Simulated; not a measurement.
Reactions of CH6BBrSi, SMILES `CB([SiH3])Br`.

Gas-phase electronic energies from the program, PBE0-D4/def2-TZVP geometries. CCSD(T)/CBS is the MP2 limit (def2-TZVPP, def2-QZVPP) plus CCSD(T) − MP2 in def2-TZVPP, frozen cores. This one scheme is used for every species, atoms too. For atomizations the MP2-based limit and the directly extrapolated one differ by several kJ/mol either way, and by 10 to 25 for some Ge, Se and Sn compounds, so smaller differences from it don't rank the levels. Functionals use def2-TZVPP. Open shells (•) are unrestricted, without spin–orbit coupling. Spin–orbit coupling would lower the free atoms: a little for B, C, Si; clearly for Br. For Br outer-core shells are correlated without core-valence functions, so the limit isn't a true one: a few kJ/mol of doubt a bond, and 10 to 20 or more in all where bonds break to atoms. Scalar relativity is left out up to krypton. Each species was taken in one conformer, which may not be the lowest. Close contacts that the SMILES don't draw, and that count in the energies: Cl···B 2.32 Å in `CB([SiH3])CCl`.

```json
{"reaction": "`CB([SiH3])Br` + H₂S → `CB(S)Br` + SiH₄", "ωB97X-V (kJ/mol)": "-98", "B2PLYP (kJ/mol)": "-103", "HF/CBS(def2) (kJ/mol)": "-100"}
{"reaction": "`CB([SiH3])Br` + H₂O → `CB(O)Br` + SiH₄", "ωB97X-V (kJ/mol)": "-165", "B2PLYP (kJ/mol)": "-170", "HF/CBS(def2) (kJ/mol)": "-183"}
{"reaction": "`CB([SiH3])Br` + CH₃SH → `CSB(C)Br` + SiH₄", "ωB97X-V (kJ/mol)": "-110", "B2PLYP (kJ/mol)": "-113", "HF/CBS(def2) (kJ/mol)": "-103"}
{"reaction": "`CB([SiH3])Br` → B• + Br• + C• + 6 H• + Si•", "ωB97X-V (kJ/mol)": "3356", "B2PLYP (kJ/mol)": "3305", "HF/CBS(def2) (kJ/mol)": "2584"}
{"reaction": "`CB([SiH3])Br` + HCl → `CB(Cl)Br` + SiH₄", "ωB97X-V (kJ/mol)": "-107", "B2PLYP (kJ/mol)": "-111", "HF/CBS(def2) (kJ/mol)": "-115"}
{"reaction": "`CB([SiH3])Br` + `CCl` → `CB([SiH3])CCl` + HBr", "ωB97X-V (kJ/mol)": "85", "B2PLYP (kJ/mol)": "89", "HF/CBS(def2) (kJ/mol)": "103"}
{"reaction": "`CB([SiH3])Br` + `BF` → `FBB([SiH3])Br` + CH₄", "ωB97X-V (kJ/mol)": "22", "B2PLYP (kJ/mol)": "22", "HF/CBS(def2) (kJ/mol)": "26"}
{"reaction": "`CB([SiH3])Br` → `C[B][SiH3]`• + Br•", "ωB97X-V (kJ/mol)": "447", "B2PLYP (kJ/mol)": "436", "HF/CBS(def2) (kJ/mol)": "320"}
{"reaction": "`CB([SiH3])Br` + CH₃OH → `COB(C)Br` + SiH₄", "ωB97X-V (kJ/mol)": "-167", "B2PLYP (kJ/mol)": "-172", "HF/CBS(def2) (kJ/mol)": "-179"}
{"reaction": "`CB([SiH3])Br` + `BS` → `CB([SiH3])BS` + HBr", "ωB97X-V (kJ/mol)": "94", "B2PLYP (kJ/mol)": "99", "HF/CBS(def2) (kJ/mol)": "105"}
```

Q: Give the CCSD(T)/CBS values in the same order. (Best estimate.)

A: the program gave: -98, -157, -112, 3343, -104, 86, 23, 461, -165, 98 kJ/mol.

Largest T1 diagnostic: 0.015, for `BS`.

Wall-clock times of runs on species here (2 to 13 atoms): PBE0-D4/def2-TZVPP single point (21 runs), 0.2 to 7 s each on 2 to 4 threads; wB97X-V/def2-TZVPP single point (21 runs), 0.45 to 19 s each on 2 to 4 threads; CCSD(T)/def2-TZVPP single point (21 runs), 0.25 s to 7.8 min each on 2 to 4 threads, plus one NVIDIA H100 GPU for 2 of the runs; CCSD(T)/def2-QZVPP single point (13 runs), 0.95 to 87 s each on 2 to 4 threads, plus one NVIDIA H100 GPU for 2 of the runs; PBE0-D4/def2-TZVP vibrational analysis (18 runs), 0.8 s to 5.1 min each on 2 to 4 threads, plus one NVIDIA H100 GPU for one of the runs; MP2/def2-QZVPP single point (8 runs), 7 to 52 s each on 2 to 4 threads. They ran on various AMD EPYC, Arm Neoverse and Intel Xeon processors (where recorded). Some hosts and some GPUs were shared, and the program was a development build.
